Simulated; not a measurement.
An input meant for C2H6AlI⁺, that is AlMe2I with one electron fewer (charge 1, doublet; scaled by 1.25).

```yaml
crystal:
  periodic: [false, false, false]
  atoms:
    - {symbol: Al, position_ang: [-0.380792, -0.650542, 0.000164]}
    - {symbol: C, position_ang: [2.066487, -0.759738, -0.001708]}
    - {symbol: H, position_ang: [2.570910, -0.233602, 1.181707]}
    - {symbol: H, position_ang: [2.591303, 0.011189, -1.031325]}
    - {symbol: H, position_ang: [2.550468, -2.050212, -0.134282]}
    - {symbol: C, position_ang: [-1.673444, 1.430356, 0.004582]}
    - {symbol: H, position_ang: [-1.484707, 2.113055, -1.191356]}
    - {symbol: H, position_ang: [-1.238870, 2.277958, 1.015667]}
    - {symbol: H, position_ang: [-3.032974, 1.222122, 0.164337]}
    - {symbol: I, position_ang: [-1.968381, -3.360573, -0.007798]}
basis:
  gaussian: {orbitals: def2-TZVP, fitting: {mean_field: cc-pVTZ-jkfit}, nuclear_model: gaussian}
total_charge: 1
magnetization: {spin_polarized: false, initial_magnetization: 1}
hamiltonian: {xc: {name: revPBE}}
scf: {omitted_lower_state_checks: [starts]}
output: {forces: true}
```

```sh
$ dft run in.yaml --threads 2 --pin off --events-out ev --progress --plain --max-ram 32768MiB --backend cpu
```

Shortened log:

```
Functional definition: revPBE
Error: [file] the basis set cc-pVTZ-JKFIT has no functions for I
```

In the def2 sets I takes a core potential; there is no spin–orbit coupling.

With spin_polarized false and unpaired electrons the run is restricted open-shell.

Time and hardware: the run behind this (10 atoms in its input) lasted 0.1 s of wall time on 2 threads of AMD EPYC 7R13. The host was shared, so the time is rough. The program was a development build.
